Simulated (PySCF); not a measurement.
Molecule: `BB[AsH2]`, AsB2H5.

Geometry (Å), atoms numbered from 1 in this order:
```xyz
8

B    -1.2255    0.3463   -0.4760
B    -0.2546   -0.7693    0.1167
As    1.7086   -0.2640    0.0919
H    -1.3849    0.4962   -1.6327
H    -1.7266    1.1774    0.1895
H    -0.4565   -1.8494    0.5325
H     1.5247    1.2283    0.1923
H     1.8238   -0.3561    1.5919
```

Frames of a GFN2-xTB Langevin trajectory at 200 K; GIAO PBE0/pcSseg-1 shieldings in PySCF 2.14.0 with density-fitted response routines, gas phase, non-relativistic; equivalent atoms averaged within each frame.

Chemical shifts δ = σref − σ; BF3·OEt2 for 11B (σref 100.07); 75As (σref 1988.70) against AsH3; TMS for 1H (σref 31.72), all at this level. The references are static minima.

Problem. How do the shifts (ppm) fluctuate along the trajectory?

Solution. 
```tsv
time (fs)	B2	B1	As3	H6	H4/H5	H7/H8
optimised geometry	118.3	89.1	128	11.91	9.21	2.90
250	119.9	98.9	231	12.01	9.76	3.95
425	123.8	100.1	164	12.56	9.83	3.03
625	118.0	73.8	156	11.89	8.41	3.06
800	119.7	89.4	146	12.29	9.46	2.86
1000	117.5	70.2	116	11.37	8.19	2.87
mean of frames	119.8	86.5	163	12.02	9.13	3.15
standard deviation	2.5	13.9	43	0.45	0.78	0.45
```

5 frames give an uncertainty of the mean of about the standard deviation over 2.2 at best, since frames this close in time may not be independent; classical motion lacks zero-point vibration, and the reference would need the same averaging.

Time and hardware: 6 timed runs behind this (PBE0/pcSseg-1 NMR shielding; inputs of 8 atoms) needed 11 to 17 s of wall time each (median 12 s), on one thread of Intel Xeon at 2.5 GHz (where recorded). Some hosts were shared with other jobs.
